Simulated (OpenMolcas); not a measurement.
# Ni3+: moving the ligands

Ni3+ with 6 ligands (cyanide (C-bound), fluoride on the axis) in tetragonal octahedral coordination (D4h) at 1.94 Å, the axial distance 1.870 Å. A charge of +0.5 e stands 2.6 Å behind each ligand. Ligand basis ANO-RCC-VDZP.
```
Ni    0.0000    0.0000    0.0000
C     1.9400    0.0000    0.0000
N     3.1000    0.0000    0.0000
C     0.0000    1.9400    0.0000
N     0.0000    3.1000    0.0000
C    -1.9400    0.0000    0.0000
N    -3.1000    0.0000    0.0000
C     0.0000   -1.9400    0.0000
N     0.0000   -3.1000    0.0000
F     0.0000    0.0000    1.8702
F     0.0000    0.0000   -1.8702
```

```
Program             : OpenMolcas
Method              : CASSCF
Basis               : ANO-RCC-VDZP [5s4p2d1f]
Scalar Hamiltonian  : DKH2, point nucleus
Active space        : 7 electrons in 5 orbitals (3d)
State averaging     : 2S+1 = 4 even, 10 roots; 2S+1 = 2 even, 40 roots
Spin-orbit coupling : state interaction with AMFI integrals over the reference wave functions
```

Runs around this geometry, states (labels of D4, the rotations of D4h). Energies in cm-1 above the lowest state or level, χT in cm3 K/mol.

```
R (Å)  Axial / equatorial distance  Ground state  First state of that spin  First gap with spin-orbit (degeneracies)  χT at 300 K  First state of another spin
 1.85                        0.964      2S+1 = 2                      9199                               5591 (2, 2)        0.456                      4E 5943
 1.94                        0.964            4E                      1652                              437.6 (2, 2)        2.344              2S+1 = 2: 275.1
 1.98                        0.964            4E                      1383                              336.7 (2, 2)        2.932               2S+1 = 2: 2566
 1.94                        1.012      2S+1 = 2                  2E 10652                              503.7 (2, 2)        1.170                     4E 508.3
```

The ground state changes within this set.

Without dynamic correlation the repulsion within the d shell is too large (B by tens of per cent), so at a given field states of lower spin stand too high. Ligand-to-metal charge-transfer states are missing. With cyanide B can be far above the real value. With no ligand orbital active B as a rule stays too high, so bands that hang on it stand too high and its fall with covalency is understated. No π* orbital is active, which lowers the field, and the bond length is a model value, so 10Dq can be off either way by tens of per cent, and charge-transfer states below the high d-d states are missing. The least metal-like active orbital is 69 % on the metal (Löwdin) and no ligand orbital is active, so the numbers are rough, and ground spin, moment and any spin crossover can be artefacts of this space; highly charged d ions in such sites are as a rule low spin (holds for R = 1.85, ratio = 0.964). An orbital doublet at a regular site is open to a Jahn-Teller distortion, which this geometry leaves out (holds for R = 1.94, ratio = 0.964; R = 1.98, ratio = 0.964). This shell can be high or low spin here, a state of another spin lies low, and with metal d orbitals alone active their balance is uncertain, so the ground spin may be wrong (holds for R = 1.94, ratio = 0.964; R = 1.98, ratio = 0.964). The least metal-like active orbital is 75 % on the metal (Löwdin) and no ligand orbital is active, so the numbers are rough (holds for R = 1.94, ratio = 0.964). The least metal-like active orbital is 76 % on the metal (Löwdin) and no ligand orbital is active, so the numbers are rough (holds for R = 1.98, ratio = 0.964). Spin-orbit coupling mixes the spin-free states strongly: the lowest level takes only 68 % from its leading state, 2S+1 = 2 (holds for R = 1.94, ratio = 1.012). The least metal-like active orbital is 71 % on the metal (Löwdin) and no ligand orbital is active, so the numbers are rough (holds for R = 1.94, ratio = 1.012). No measured value stands beside these numbers; the geometry is a model, was not optimised and need not be the one that this ion takes.

A state without a sure symmetry label is named by its multiplicity alone.

Time and hardware: 4 timed runs behind this (inputs of 11 atoms) needed 33 to 39 s of wall time each, on one thread of Arm Neoverse V1 or Arm Neoverse V2. Launch command: `OMP_NUM_THREADS=1 MOLCAS_MEM=2457 MOLCAS_PROJECT=a pymolcas a.inp > a.log`. The hosts were shared with other jobs.
